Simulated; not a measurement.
Results of a calculation; reference values are marked as such.
Po43+, configuration [Kr] 4d5 (the NIST ground configuration). Code: a radial shooting solver on a logarithmic mesh with Libxc functionals. Model: scalar-relativistic Kohn-Sham, r2SCAN, spin-polarised, spherical densities, finite nucleus; open shells are filled with parallel spins first (spin-orbit coupling, left out, can overturn this in heavy ions); meta-GGA in the generalised Kohn-Sham scheme; Fermi nuclear charge, rms radius 5.5628 fm.

Radial electron density D(r) = 4 pi r^2 rho(r):

r (bohr),D(r) (e/bohr),spin D(r)
0.001452,23.26,-0.000329
0.001875,32.44,-0.000454
0.002422,44.30,-0.000610
0.003129,58.87,-0.000791
0.004042,75.53,-0.000980
0.005179,92.18,-0.00113
0.00669,107.2,-0.00113
0.008642,116.6,-0.000634
0.01116,117.8,0.00152
0.01442,111.8,0.00953
0.01848,105.4,0.0360
0.02387,109.0,0.124
0.03083,128.6,0.383
0.03983,153.2,1.05
0.05145,158.8,2.49
0.06593,139.0,4.75
0.08517,122.4,7.12
0.11,136.4,7.03
0.1421,142.7,2.94
0.1836,99.79,-0.0489
0.2371,57.88,6.46
0.3039,56.33,17.1
0.3925,45.99,16.6
0.5071,16.93,6.72
0.655,2.321,1.05
0.8461,0.09766,0.0519
1.084,0.001141,0.000719

D(r) has 4 maxima, at r = 0.0101, 0.0475, 0.131, 0.319 bohr, and minima at 0.0199, 0.0859, 0.265 bohr, inside which lie 1.87, 10.96, 29.32 electrons.

The calculation behind this took 0.17 s on one thread (processor not recorded).
